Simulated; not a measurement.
Someone proposes this structure and relaxes it. Ge3Se, start arrangement: centred triangle, atoms in the order Ge-Se-Ge-Ge.

```xyz
4

Ge     0.0000     0.0000     0.0000
Se     2.5169     0.0000     0.0000
Ge    -1.2584     2.1797     0.0000
Ge    -1.2584    -2.1797     0.0000
```
Charge 0, spin multiplicity 1.

The numbers are results of PBE0-D3(BJ)/def2-TZVP, restricted, not measurements.

After 15 energy evaluations the energy has fallen by 65.3 kcal/mol and the atoms rearrange to a network that is planar, 5 bonds (2 Ge with 2 neighbours, 1 Ge with 3 neighbours, 1 Se with 3 neighbours), SMILES [Ge]1=[Ge]2[Ge]=[Se]12. Against the start: Newly counted as bonds: Se2–Ge3 (4.36 → 2.54 Å), Se2–Ge4 (4.36 → 2.54 Å). The end point keeps the planar C2v symmetry of the start and may be a saddle point rather than a minimum: a vibrational calculation gave frequencies at or below zero, but was set aside because the electronic state at a displaced geometry was in doubt.

Final geometry:
```xyz
4

Ge    -1.2603     0.0000     0.0000
Se     1.4290     0.0000     0.0000
Ge    -0.0843     2.0346     0.0000
Ge    -0.0843    -2.0346     0.0000
```

The multiplicity was held at 1; other spin states were not compared, and one may lie lower. Bonds are judged by distance (1.2 times the sum of covalent radii, 1.32 for bridging hydrogen, 1.5 where pieces are held stiffly; atoms across a flat four-ring of two O, N, S or halogen bridges, and doubly bridged s-block atoms, are not joined).
